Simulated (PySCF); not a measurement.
# How the electrostatic solvation energy scales with the dielectric constant

System: CH5FS2Si (SMILES C[Si](F)(S)S), singlet, geometry from GFN2-xTB. Level: PBE0/6-31G run with PySCF. Sums are taken with unrounded values, so a last digit can differ.

IEF-PCM at a fixed geometry gives E(solvent) - E(gas) = -8.69 kcal/mol in dimethylsulfoxide (ε = 46.826). Other solvents: methanol (ε = 32.613), toluene (ε = 2.3741).

### Question
Estimate the other solvents by scaling with f(ε) = (ε - 1)/(2ε + 1) (Onsager, for a dipole).

### Answer
f = 0.4842 for dimethylsulfoxide; each estimate is -8.69 × f(ε)/0.4842.
| solvent | f(ε) | estimate (kcal/mol) | IEF-PCM run (kcal/mol) |
|---|---|---|---|
| methanol | 0.4774 | -8.57 | -8.55 |
| toluene | 0.2390 | -4.29 | -4.06 |
The scaling leaves out higher multipoles, the cavity's shape and the solute's polarisation. Cavity and dispersion terms are in neither column.
